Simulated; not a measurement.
Dispersion coefficients C6 (hartree bohr^6) between ground-configuration atoms and ions, from the Casimir-Polder integral (3/pi) of alpha_A(iw) alpha_B(iw). Calculated with a radial shooting solver on a logarithmic mesh with Libxc functionals: scalar-relativistic Kohn-Sham, LDA (Slater exchange, VWN5 correlation), spin-polarised, spherical densities, finite nucleus; open shells are filled with parallel spins first (spin-orbit coupling, left out, can overturn this in heavy ions); Fermi nuclear charge, rms radius of each element as measured or else 0.836 A^(1/3) + 0.57 fm. Response by self-consistent Sternheimer equations with the Hartree and adiabatic LDA kernel, the relativistic mass of each level held fixed and spin-orbit coupling left out. For heavy and open-shell atoms this level of theory can miss by tens of per cent.

C6,Dy+,La3+,Li+,In+,Ba,Ho3+
Dy+,512.3,,,,,
La3+,124.5,49.05,,,,
Li+,4.233,1.967,0.09109,,,
In+,266.6,81.15,2.931,155.4,,
Ba,1463,293.8,9.223,696.4,4452,
Ho3+,88.02,36.37,1.533,58.27,203.5,27.43

Static polarisabilities (bohr^3): Dy+ ([Xe] 4f10 6s1) 63.07, La3+ ([Xe]) 7.684, Li+ ([He]) 0.2149, In+ ([Kr] 4d10 5s2) 22.76, Ba ([Xe] 6s2) 238.6, Ho3+ ([Xe] 4f10) 5.212. The combination rule 2 Ca Cb / ((alpha_b/alpha_a) Ca + (alpha_a/alpha_b) Cb) gives 36.50 for La3+-Ho3+, against 36.37 from the integral.

Time and hardware: 6 timed runs behind this took 0.07 to 1.4 s of wall time each (median 1.1 s), on one thread (processor not recorded).
